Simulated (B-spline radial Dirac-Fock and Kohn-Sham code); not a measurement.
## Energy-loss ionisation edge N5 of Hg

System: atomic mercury, configuration 1s2 2s2 2p6 3s2 3p6 3d10 4s2 4p6 4d10 4f14 5s2 5p6 5d10 6s2. Calculated with a radial finite-basis atomic code, using the first Born approximation with generalised oscillator strengths from a Dirac-Hartree-Slater potential (longitudinal and transverse terms; continuum final states only, so no white lines or fine structure). The edge is taken at 358.8 eV (tabulated value).

Input of the calculation (task.json; shells as n, l, electrons):

```json
{"items": [{
  "Z": 80,
  "q": 0,
  "cfg": [[1, 0, 2], [2, 0, 2], [2, 1, 6], [3, 0, 2], [3, 1, 6], [3, 2, 10], [4, 0, 2], [4, 1, 6], [4, 2, 10], [4, 3, 14], [5, 0, 2], [5, 1, 6], [5, 2, 10], [6, 0, 2]],
  "A": 202,
  "rrms": 5.4648,
  "do": "eels",
  "beams": [[60, 5], [80, 10], [80, 100], [100, 5], [100, 10], [120, 10], [120, 20], [120, 100], [200, 20], [200, 50], [300, 5], [300, 10], [300, 20], [300, 100]],
  "edges": {"N5": 358.8}
}]}
```

Command: `python xray2_run.py task.json out`

Generalised oscillator strength df/dE of the whole subshell in 10⁻³ per eV, against momentum transfer:

```csv
q (1/a₀),6 eV above,50 eV above,150 eV above,250 eV above
0.0400,1.62,1.95,3.08,3.49
0.0695,1.62,1.95,3.08,3.49
0.121,1.63,1.95,3.08,3.49
0.210,1.64,1.95,3.09,3.51
0.365,1.67,1.95,3.12,3.55
0.634,1.75,1.97,3.20,3.67
1.10,1.95,2.04,3.39,4.01
1.91,2.28,2.36,3.77,4.78
3.33,2.07,2.97,3.86,5.44
5.78,0.783,1.76,2.29,3.23
10.0,0.110,0.214,0.296,0.463
17.5,0.00663,0.0248,0.0329,0.0410
30.3,0.000208,0.000388,0.000503,0.000603
```

As q goes to zero the values tend to the optical oscillator strength. At 250 eV above the edge the largest value on this grid is at q = 3.33 per a₀; a free electron at rest would take up the loss of 609 eV at q = 6.69 per a₀, where the Bethe ridge forms once the loss is well above the edge energy.
